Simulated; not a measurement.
Charge is removed step by step from the 7s1/2 level of neutral plutonium, starting from [Rn] 5f6 7s2. Method: Dirac Kohn-Sham, PBE, spin-unpolarised, spherical densities, finite nucleus; open shells fill j = l - 1/2 first; Fermi nuclear charge, rms radius 5.8948 fm; computed with a radial shooting solver on a logarithmic mesh with Libxc functionals.

| removed (e) | E - E(0) (eV) | eigenvalue (eV) | E minus straight line (eV) |
|---|---|---|---|
| 0 | 0.000 | -3.831 | 0.000 |
| 0.125 | 0.516 | -4.424 | -0.272 |
| 0.25 | 1.107 | -5.030 | -0.469 |
| 0.375 | 1.774 | -5.647 | -0.589 |
| 0.5 | 2.519 | -6.274 | -0.632 |
| 0.625 | 3.343 | -6.911 | -0.596 |
| 0.75 | 4.247 | -7.559 | -0.479 |
| 0.875 | 5.233 | -8.215 | -0.281 |
| 1 | 6.301 | -8.882 | 0.000 |

Removing the whole electron costs 6.301 eV by Delta-SCF, against 3.831 eV from minus the eigenvalue at the starting occupation. Slater's transition state (half an electron removed) gives 6.274 eV. Integrating minus the eigenvalue over the occupation (Janak's theorem) gives 6.301 eV. The mean slope of the eigenvalue, de/dn, is 5.05 eV per electron. Ionisation energy of Pu in the NIST Atomic Spectra Database: 6.026 eV (measured).

Beside tabulated values, note that spin-unpolarised runs miss the spin-polarisation part of the exchange energy of open shells.

Run times: 9 timed runs behind this took 0.21 to 0.25 s of wall time each (median 0.22 s), on one thread (processor not recorded).
